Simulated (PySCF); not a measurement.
The numbers are results of B3LYP-D3(BJ)/def2-TZVP // BP86-D3(BJ)/def2-SVP run with PySCF, not measurements. Isolated molecules, 0 K electronic values unless said otherwise. One relaxed conformer stands for a flexible species; it need not be the lowest. B3LYP has the VWN-RPA correlation part, as in Gaussian. 

Reference species: [Zn(OCH3)2] (neutral, multiplicity 1).

```yaml
mean_distance_from_the_central_atom_to_its_bonded_neighbours: 1.782 Å
coordination_number: 2
charge on the central atom (Mulliken): 0.59 e
```

Changed species: [Zn(OCH3)(OH)] (Y = OH; the reference has Y = OCH3).

Task: Give the shifts of the mean distance from the central atom to its bonded neighbours, coordination number and charge on the central atom (Mulliken).

Result: the mean distance from the central atom to its bonded neighbours drops by 0.002 Å, to 1.780 Å; the coordination number hardly moves; the charge on the central atom (Mulliken) hardly moves.
